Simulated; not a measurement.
# A geometry optimisation of CH7BSiSn with PBE0-D3(BJ)/def2-SVP

The starting geometry of this gas-phase singlet was optimised with GFN2-xTB.

```xyz
11

C     1.9872   -0.5970    0.1005
B     1.0624   -0.5244   -1.1729
Si   -0.8374   -0.1509   -0.9975
Sn   -2.1117   -2.3047   -0.1823
H     1.6232   -0.0410    0.9633
H     3.0132   -0.2857   -0.0931
H     2.0492   -1.6462    0.4025
H    -0.9981   -3.3578   -1.1616
H     1.5380   -0.8494   -2.1968
H    -1.5279    0.3554   -2.2102
H    -1.1706    0.9271   -0.0224
```

Question: Predict what it relaxes into with PBE0-D3(BJ)/def2-SVP.

Answer: New bonds form, giving a structure with H8 bridging Sn4 and B2, given below by its coordinates. Contacts that close: B2–Sn4 (3.77 → 2.50 Å), B2–H8 (3.50 → 1.35 Å).

The energy falls by 0.53 eV over 37 steps:

| step | E − E(last) (eV) |
| --- | --- |
| 1 | 0.528 |
| 5 | 0.394 |
| 9 | 0.373 |
| 13 | 0.327 |
| 17 | 0.106 |
| 21 | 0.096 |
| 25 | 0.094 |
| 29 | 0.070 |
| 33 | 0.002 |
| 37 | 0.000 |

Final geometry (Å):

```yaml
atoms:
  - { symbol: C, position_ang: [1.5501, -0.9877, 0.1324] }
  - { symbol: B, position_ang: [0.7054, -1.0940, -1.2663] }
  - { symbol: Si, position_ang: [-0.8426, 0.1895, -1.1517] }
  - { symbol: Sn, position_ang: [-1.0364, -1.9801, 0.2981] }
  - { symbol: H, position_ang: [1.0120, -1.0373, 1.1180] }
  - { symbol: H, position_ang: [1.9941, 0.0204, 0.1771] }
  - { symbol: H, position_ang: [2.3460, -1.7441, 0.2011] }
  - { symbol: H, position_ang: [0.1484, -2.3232, -1.2694] }
  - { symbol: H, position_ang: [1.3512, -1.2830, -2.2779] }
  - { symbol: H, position_ang: [-1.9050, 0.3309, -2.1936] }
  - { symbol: H, position_ang: [-0.6959, 1.4339, -0.3381] }
```

Frequencies at the end are all real (lowest 159 cm⁻¹). Atoms past krypton carry core potentials, without spin–orbit terms. Run with an electronic-structure code, 92 s on 2 threads of Arm Neoverse V2, on a shared host.
